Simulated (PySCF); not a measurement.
Isomers of C7H7FO2.

All values: PBE0/pcSseg-1 (PySCF) at GFN2-xTB geometries, gas phase, one conformer each.

Problem. Rank by LUMO energy, lowest first.
A. `[CH2:1]=[CH:2][CH2:3][c:4]1[cH:5][o:6][c:7]([F:8])[c:9]1[OH:10]` with C1–C2–C3–C4 -119°, C2–C3–C4–C5 80°, C7–C9–O10–H 1°
B. `[CH3:1][c:2]1[cH:3][c:4]([C:5](=[O:6])[F:7])[o:8][c:9]1[CH3:10]` with C3–C4–C5–O6 180°
C. `[CH2:1]=[CH:2][C@@H:3]1[O:4][C:5](=[O:6])[C:7]([CH3:8])=[C:9]1[F:10]` with C1–C2–C3–O4 -137°

Solution. B (-1.66 eV), C (-1.19 eV), A (0.15 eV).

All values together:

```tsv
SMILES	μ (D)	HOMO (eV)	LUMO (eV)	lowest IAO charge (e)	highest IAO charge (e)	lowest Hirshfeld charge (e)	highest Hirshfeld charge (e)
Cc1cc(C(=O)F)oc1C	5.73	-7.03	-1.66	-0.441 (C)	+0.586 (C)	-0.238 (O)	+0.206 (C)
C=CCc1coc(F)c1O	0.68	-6.25	0.15	-0.479 (O)	+0.374 (H)	-0.186 (O)	+0.185 (H)
C=C[C@@H]1OC(=O)C(C)=C1F	3.71	-7.99	-1.19	-0.438 (O)	+0.512 (C)	-0.263 (O)	+0.190 (C)
Cc1cc(C)c(C(=O)F)o1	5.18	-7.07	-1.59	-0.440 (C)	+0.584 (C)	-0.236 (O)	+0.206 (C)
```

Conformers: `[CH3:1][c:2]1[cH:3][c:4]([C:5](=[O:6])[F:7])[o:8][c:9]1[CH3:10]` with C3–C4–C5–O6 180°; `[CH2:1]=[CH:2][CH2:3][c:4]1[cH:5][o:6][c:7]([F:8])[c:9]1[OH:10]` with C1–C2–C3–C4 -119°, C2–C3–C4–C5 80°, C7–C9–O10–H 1°; `[CH2:1]=[CH:2][C@@H:3]1[O:4][C:5](=[O:6])[C:7]([CH3:8])=[C:9]1[F:10]` with C1–C2–C3–O4 -137°; `[CH3:1][c:2]1[cH:3][c:4]([CH3:5])[c:6]([C:7](=[O:8])[F:9])[o:10]1` with C4–C6–C7–O8 0°.

Run times: 4 timed runs behind this (PBE0/pcSseg-1 NMR shielding; inputs of 17 atoms) needed 33 s to 1.8 min of wall time each, on one thread of Intel Xeon Platinum 8581C (where recorded). Some hosts were shared, so the times are rough.
